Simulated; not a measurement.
Results of a calculation; reference values are marked as such.
Rn I, configuration [Rn].

Code: a radial shooting solver on a logarithmic mesh with Libxc functionals. Model: Dirac Kohn-Sham, BLYP, spin-unpolarised, spherical densities, finite nucleus; Fermi nuclear charge, rms radius 5.6915 fm.

Energy parts (hartree):
| part | energy |
|---|---|
| total | -23613.1490 |
| kinetic | 27972.5035 |
| electron-nucleus | -60154.7508 |
| Hartree | 8994.5222 |
| exchange-correlation | -425.4238 |

Orbitals (lengths in bohr, moments of r in powers of bohr):
| orbital | occ. | eigenvalue (hartree) | <r^4> | <r> |
|---|---|---|---|---|
| 1s1/2 | 2 | -3614.792 | 2.787e-07 | 0.01505 |
| 2s1/2 | 2 | -657.6535 | 0.00003908 | 0.06253 |
| 2p1/2 | 2 | -633.1344 | 0.00002274 | 0.05102 |
| 2p3/2 | 4 | -532.0313 | 0.00003890 | 0.06045 |
| 3s1/2 | 2 | -161.2459 | 0.001400 | 0.1626 |
| 3p1/2 | 2 | -150.0350 | 0.001201 | 0.1532 |
| 3p3/2 | 4 | -127.1696 | 0.001779 | 0.1703 |
| 3d3/2 | 4 | -108.8266 | 0.001149 | 0.1475 |
| 3d5/2 | 6 | -104.0385 | 0.001290 | 0.1526 |
| 4s1/2 | 2 | -38.41100 | 0.02969 | 0.3566 |
| 4p1/2 | 2 | -33.45426 | 0.03082 | 0.3563 |
| 4p3/2 | 4 | -27.70588 | 0.04455 | 0.3916 |
| 4d3/2 | 4 | -19.64907 | 0.04930 | 0.3924 |
| 4d5/2 | 6 | -18.57812 | 0.05483 | 0.4034 |
| 4f5/2 | 6 | -8.06013 | 0.07017 | 0.4044 |
| 4f7/2 | 8 | -7.80135 | 0.07413 | 0.4102 |
| 5s1/2 | 2 | -7.36187 | 0.6241 | 0.7696 |
| 5p1/2 | 2 | -5.56269 | 0.7966 | 0.8113 |
| 5p3/2 | 4 | -4.35925 | 1.188 | 0.8957 |
| 5d3/2 | 4 | -1.77742 | 2.623 | 1.058 |
| 5d5/2 | 6 | -1.61498 | 3.009 | 1.094 |
| 6s1/2 | 2 | -0.79201 | 23.28 | 1.867 |
| 6p1/2 | 2 | -0.37431 | 53.70 | 2.237 |
| 6p3/2 | 4 | -0.24339 | 104.7 | 2.611 |

The highest occupied level is 6p3/2 at -6.623 eV. The density falls to 0.001 e/bohr^3 at r = 4.61 bohr. Summed over all electrons, <r^2> = 76.94 bohr^2, which gives a Langevin (diamagnetic) susceptibility term of -60.9 x 10^-6 cm^3/mol. For comparison, the ionisation energy in NIST's Atomic Spectra Database is 10.749 eV (measured). In exact Kohn-Sham theory the highest level is minus the ionisation energy, but local and semilocal functionals leave it too shallow, through self-interaction and a potential that decays too fast; potentials with the right tail come closer. The electron density at the nucleus is 3.761e+06 e/bohr^3.

The run behind this took 0.16 s (wall time) on one thread (processor not recorded).
